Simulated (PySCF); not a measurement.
Geometry:
```
atom   x (Å)   y (Å)   z (Å)
  C1   2.457   0.073   0.657
  O2   1.069   0.364   0.785
  C3   0.220  -0.416   0.120
  O4   0.579  -1.357  -0.554
 Si5  -1.621   0.038   0.373
  O6  -2.490  -0.554  -0.865
  O7  -1.704   1.649   0.342
  H8   2.961   0.611   1.455
  H9   2.623  -1.003   0.745
 H10   2.821   0.407  -0.317
 H11  -2.108  -0.510   1.636
 H12  -2.271  -1.398  -1.251
 H13  -2.539   2.095   0.219
```

Geometry: GFN2-xTB; GIAO shifts from PySCF, gas phase, non-relativistic, averaged over equivalent atoms.

At PBE0/pcSseg-1 (156 basis functions, 19 s wall time on 1 thread of an Arm Neoverse V2, shared host):
| atoms | δ (ppm) |
| --- | --- |
| C3 | 188.9 |
| C1 | 51.4 |
| O4 | 495.3 |
| O2 | 214.8 |
| O6/O7 | 40.2 |
| Si5 | -53.4 |
| H11 | 4.94 |
| H8/H9/H10 | 3.92 |
| H12/H13 | 2.41 |

Referencing at the same level of theory: 13C (σ = 186.93 ppm) and 29Si (σ = 349.16 ppm) and 1H (σ = 31.72 ppm) against TMS; H2O for 17O (σ = 336.08 ppm).

Task: Estimate the result of repeating the calculation with PBE0/def2-SVPD.

Result: 
```tsv
atoms	δ at PBE0/def2-SVPD	change
C3	178.6	-10.3
C1	48.3	-3.1
O4	443.7	-51.6
O2	193.2	-21.6
O6/O7	35.8	-4.4
Si5	-81.2	-27.8
H11	5.34	+0.40
H8/H9/H10	3.94	+0.02
H12/H13	2.07	-0.34
```

Shifts are taken against calculated references (same method and geometry level): TMS for 13C (194.14 ppm) and 29Si (384.68 ppm) and 1H (31.88 ppm); H2O for 17O (338.31 ppm).

The largest change is at O4 (ester carbonyl oxygen). Cost: 204 basis functions, 35 s wall time on 1 thread of an Arm Neoverse V2, shared host.

Unscaled 17O shifts of doubly bonded oxygen tend to come out too high, by tens of ppm or more. Experimental scales use liquid or dissolved standards, which lie at an offset from isolated H2O (liquid H2O: subtract about 36 ppm).
